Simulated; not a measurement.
BeCl₂, singlet, geometry from GFN2-xTB (such geometries of metal compounds can be far from the true shape).

Here is a job for the program.
Input:
```yaml
crystal:
  periodic: [false, false, false]
  atoms:
    - {symbol: Be, position_ang: [0.00000000, 0.00000000, 0.00000000]}
    - {symbol: Cl, position_ang: [0.00000000, 0.00000000, 1.76296633]}
    - {symbol: Cl, position_ang: [-0.00000000, -0.00000000, -1.76296633]}
basis:
  gaussian:
    orbitals: cc-pVDZ
hamiltonian:
  xc: {name: wB97X-V}
```

Question: What total energy does WB97X-V/cc-pVDZ give?

Answer: -935.1603 Eh

Question: What is the computed number of basis functions (WB97X-V/cc-pVDZ)?

Answer: 50
